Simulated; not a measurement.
Reactions of C₄H₈Sn, SMILES `C=[CH][SnH2][CH]=C`.

Gas-phase electronic energies from the program, PBE0-D4/def2-TZVP geometries. CBS: MP2 limit from def2 TZ/QZ plus the TZ coupled-cluster correction, frozen cores. This one scheme is used for every species. Functionals use def2-TZVPP. Elements past krypton have def2 core potentials. For Br, Sn outer-core shells are correlated without core-valence functions, which leaves a few kJ/mol of doubt a bond. Scalar relativity is left out up to krypton. Each species was taken in one conformer, which may not be the lowest.

| reaction | CCSD(T)/CBS(def2) (kJ/mol) |
| --- | --- |
| `C=[CH][SnH2][CH]=C` + HBr → `C=[CH][SnH2][Br]` + `C=C` | -131 |
| `C=[CH][SnH2][CH]=C` → `C#[C][SnH]([CH3])[CH3]` | -36 |
| `C=[CH][SnH2][CH]=C` + `FC(F)(F)S` → `C=CSC(F)(F)F` + `C=[CH][SnH3]` | 24 |
| `C=[CH][SnH2][CH]=C` + `CC(C)(C)Cl` → `C=[CH][SnH2][Cl]` + `C=CC(C)(C)C` | -127 |
| `C=[CH][SnH2][CH]=C` + H–F → `C=[CH][SnH2][F]` + `C=C` | -72 |
| `C=[CH][SnH2][CH]=C` + `C[SiH](C)O[SiH3]` → `C=[CH][SnH2][CH3]` + `C=C[SiH](C)O[SiH3]` | ? |
| `C=[CH][SnH2][CH]=C` + HCl → `C=[CH][SnH2][Cl]` + `C=C` | ? |
| `C=[CH][SnH2][CH]=C` → `[SnH3][CH2]C1=CC1` | 117 |
| `C=[CH][SnH2][CH]=C` + `[F][Al]([SiH3])[Cl]` → `C=[CH][SnH2][Cl]` + `C=[CH][Al]([F])[SiH3]` | 45 |
| `C=[CH][SnH2][CH]=C` → `C#C[CH](C)[SnH3]` | ? |

Problem. Fill in the missing values. (Estimate.)

Solution. The program gave: `C=[CH][SnH2][CH]=C` + `C[SiH](C)O[SiH3]` → `C=[CH][SnH2][CH3]` + `C=C[SiH](C)O[SiH3]`: -3.5 kJ/mol; `C=[CH][SnH2][CH]=C` + HCl → `C=[CH][SnH2][Cl]` + `C=C`: -112.3 kJ/mol; `C=[CH][SnH2][CH]=C` → `C#C[CH](C)[SnH3]`: +47.0 kJ/mol.

Largest T1 diagnostic: 0.013, for `C=[CH][SnH2][F]`.

Wall times of runs on species here (2 to 18 atoms): PBE0-D4/def2-TZVPP single point (21 runs), 0.15 to 8.5 s each on 2 to 4 threads, plus one NVIDIA H100 GPU for 6 of the runs; PBE0-D4/def2-TZVP vibrational analysis (13 runs), 1.2 s to 7.6 min each on 2 to 4 threads, plus one NVIDIA H100 GPU for one of the runs. They ran on various AMD EPYC, Arm Neoverse and Intel Xeon processors (where recorded). Some hosts and some GPUs were shared, so the times are rough. The program was a development build.
